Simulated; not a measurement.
H3AlB, SMILES `[BH-][AlH2]` (near-degenerate singlet) (charge -1, multiplicity 1). This singlet lies within 0.05 eV of the relaxed triplet at the level frozen-core CCSD(T)/aug-cc-pVTZ.

Cartesian coordinates (Å):
```xyz
5

B      1.2845    -0.1166    -0.0219
Al    -0.6789     0.0624     0.0108
H      2.4783    -0.2229    -0.0545
H     -1.4170     1.4790     0.2893
H     -1.6668    -1.2018    -0.2237
```
Charge -1, spin multiplicity 1.

The restricted HF start is unstable towards unrestricted orbitals.

Give the natural occupations of the active orbitals, the CASSCF energy and the corrected energy for frozen-core fic-MRCISD+Q@CASSCF(2e,2o)/aug-cc-pVTZ // PBE0-D3(BJ)/def2-TZVPD.


| Item | Result |
|---|---|
| natural occupations | 1.91, 0.09 |
| CASSCF energy | -268.2769 Ha |
| corrected energy | -268.5040 Ha |
| weight of the reference | 0.893 |
